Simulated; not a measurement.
**Abstraction of Cl: C2H5Cl2In + CH2I → C2H5ClIn + CH2ClI**

Species: C2H5Cl2In `C[CH2][In]([Cl])[Cl]`, singlet; CH2I `[CH2]I`, doublet; C2H5ClIn `C[CH2][In][Cl]`, doublet; CH2ClI (chloroiodomethane) `ClCI`, singlet. A radical takes Cl: the energy is the difference in strength between the In–Cl bond broken and the C–Cl bond made.

Shapes, held fixed at every level: PBE0-D4/def2-TZVP. Flexible molecules stand in one conformer, not always the lowest. Programs: an electronic-structure code. Electronic energies: no zero-point or thermal term.

```csv
level,kind,ΔE (kJ/mol),less CCSD(T)/def2-TZVPP,core time (sum over the molecules)
MP2/def2-TZVPP,perturbation theory,+43.3,-6.1,–
r2SCAN-D4/def2-TZVPP,meta-GGA,+47.5,-1.9,91 s
B3LYP-D4/def2-TZVPP,global hybrid,+29.8,-19.6,80 s
PBE0-D4/def2-TZVPP,global hybrid,+37.8,-11.6,59 s
wB97M-V/def2-TZVPP,range-separated hybrid,+44.4,-5.0,2.6 min
B2PLYP/def2-TZVPP,double hybrid,+40.6,-8.8,79 s
CCSD/def2-TZVPP,coupled cluster or CI,+53.6,+4.2,–
CCSD(T)/def2-TZVPP,coupled cluster or CI,+49.4,0.0,2.1 min
```

The highest level, CCSD(T)/def2-TZVPP, gives ΔE = +49.4 kJ/mol; the levels span +29.8 to +53.6. The column of differences is taken from that level and isn't an error. No measured value is set beside it here. Spin contamination: C2H5ClIn (⟨S²⟩ up to 0.80). Open shells run unrestricted. For atoms past krypton def2 sets carry core potentials with scalar relativity. Outer-core shells of I, In are correlated, in sets that cover them unevenly. Core time is wall time times threads, on shared x86 and Arm servers, and rough.

Cost: 26 timed runs behind this (inputs of 4 to 10 atoms) took 1.1 to 33 s of wall time each (median 13 s), on 2 to 4 threads of AMD EPYC 7R13 or Arm Neoverse V1 (where recorded), plus one NVIDIA H100 GPU for 2 of the runs. Some hosts and some GPUs were shared with other jobs. The program was a development build.
